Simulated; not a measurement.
Computed with an electronic-structure code on PBE0-D4/def2-TZVP structures; ΔE is electronic, products minus reactants. CBS: MP2 limit from def2 TZ/QZ plus the TZ coupled-cluster correction, frozen cores. This one scheme is used for every species. Functionals use def2-TZVPP. Each species was taken in one conformer, which may not be the lowest.

Consider the hydrogenolysis of the Si–B bond: `CB[SiH](N)N` + H₂ → `N[SiH2]N` + `BC`.

`CB[SiH](N)N`:

Cartesian coordinates in Å:
```
C -1.362 -0.207 -1.646
B -0.773 -0.929 -0.400
Si 0.392 -0.057 1.002
N 0.252 1.648 0.828
N 2.062 -0.467 0.815
H -1.424 -0.829 -2.543
H -0.923 0.761 -1.894
H -2.412 -0.016 -1.361
H -1.018 -2.101 -0.273
H 0.085 -0.577 2.373
H 0.716 2.288 1.452
H -0.570 2.056 0.416
H 2.435 -1.276 1.285
H 2.538 -0.294 -0.056
```

H₂:

Cartesian coordinates in Å:
```
H 0.096 0.271 0.237
H -0.096 -0.271 -0.237
```

`N[SiH2]N`:

Z-matrix (Å, degrees):
```
Si
N 1 1.711
N 1 1.711 2 108.5
H 1 1.493 2 103.5 3 -125.0
H 1 1.493 2 117.1 3 116.6
H 2 1.006 1 120.5 3 150.7
H 2 1.007 1 121.6 3 -58.1
H 3 1.006 1 120.5 2 150.7
H 3 1.007 1 121.6 2 -58.1
```

`BC`:

Cartesian coordinates in Å:
```
B 0.236 -0.837 -0.130
C -0.107 0.651 0.128
H 0.667 -1.194 -1.190
H 0.017 -1.673 0.700
H 0.454 1.369 -0.473
H -1.156 0.733 -0.211
H -0.111 0.952 1.177
```

Q: Is it downhill or uphill in electronic energy at CCSD(T)/CBS, and by how much? (An estimate is asked.)

A: the program gave: Downhill: ΔE = -49.2 kJ/mol.

Q: What do these levels give: PBE-D4, BLYP-D4, r2SCAN-D4, CAM-B3LYP-D4, B2PLYP, CCSD(T)/def2-TZVPP? (Best estimate.)

A: The calculation gave: PBE-D4 -34.6, BLYP-D4 -40.9, r2SCAN-D4 -44.1, CAM-B3LYP-D4 -55.7, B2PLYP -58.3, CCSD(T)/def2-TZVPP -51.1 kJ/mol.

Q: What do rigid-rotor, harmonic-oscillator terms from PBE0-D4/def2-TZVP frequencies (298.15 K, 1 bar) make of the CCSD(T)/CBS value? (An estimate is asked.)

A: the program gave: ΔZPE = +13.8 kJ/mol, ΔH = -41.1 kJ/mol, ΔS = 22 J/(mol·K), ΔG = -47.8 kJ/mol. Modes under 50 cm⁻¹ make the entropy rough.

Largest T1 diagnostic among the species: 0.011.

From PBE to PBE0 (25 % exact exchange), in def2-TZVPP and without D4, ΔE moves by −8.4 kJ/mol. The D4 term adds +12.1 kJ/mol with B3LYP and +7.0 kJ/mol with PBE0; it sums over pairs of atoms, weighted by their polarisabilities, and B3LYP, whose exchange is more repulsive, gets the larger term. At CCSD(T), def2-SVP lies −9.4 kJ/mol from the extrapolated value and def2-TZVPP −1.9 kJ/mol.

B3LYP here is the variant with VWN-RPA as its local correlation; programs differ in this.

Wall-clock times of runs on species here (2 to 14 atoms): CCSD(T)/def2-SVP single point (4 runs), 0.1 to 19 s each on 2 to 4 threads; PBE0-D4/def2-TZVPP single point (4 runs), 0.05 to 2.8 s each on 2 to 4 threads; CAM-B3LYP-D4/def2-TZVPP single point (4 runs), 0.1 to 18 s each on 2 to 4 threads; r2SCAN-D4/def2-TZVPP single point (4 runs), 0.2 to 4.3 s each on 2 to 4 threads; CCSD(T)/def2-TZVPP single point (4 runs), 0.1 s to 3.6 min each on 2 to 4 threads, plus one NVIDIA H100 GPU for one of the runs; PBE0-D4/def2-TZVP vibrational analysis (4 runs), 0.15 s to 9.6 min each on 2 to 4 threads. They ran on AMD EPYC 7R13 or Arm Neoverse V2 (where recorded). Some hosts and some GPUs were shared with other jobs. The program was a development build.
